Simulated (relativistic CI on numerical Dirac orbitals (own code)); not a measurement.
Calculated at this level of theory: Dirac-Coulomb-Breit CI, separate exchange-only KLI orbitals for each configuration, model QED, unscaled Slater integrals (own radial code, finite nucleus).

The strongest absorption lines from the ground level of an ion, among the configurations computed and to levels below about 1180 eV (vacuum wavelength in nm, gf): 1.6976 (0.00039), 2.0532 (0.0011), 2.7598 (1.9), 3.3050 (0.64).

Problem. Which ion is it?
A. Bk65+
B. Fr55+
C. Fr57+
D. Ir45+

Solution. B. Fr55+ has 32 electrons and the ground level 4s2.4p2 3P_0; the strongest line goes to 4s2.4p.4d 3D°_1. The pattern of lines fixes the number of electrons, and along that sequence the line energies rise steadily with the charge (about as its square where n changes within one kind of shell, about linearly where n is kept but much faster in heavy ions where fine structure, which grows about as Z⁴, sets the gap, and irregularly where shells cross), which fixes Z. Configurations outside the model, such as inner-shell arrays, can give stronger lines. At this charge energies of transitions that change n are usually good to better than 1 %, and those within a shell (Δn = 0) to a few per cent.

LS names give the leading component of a level, which can be under half, so a name can repeat, a term be missing and a line seem to break the LS rules.

Time and hardware: the calculation behind this needed 0.66 s on one thread (processor not recorded).
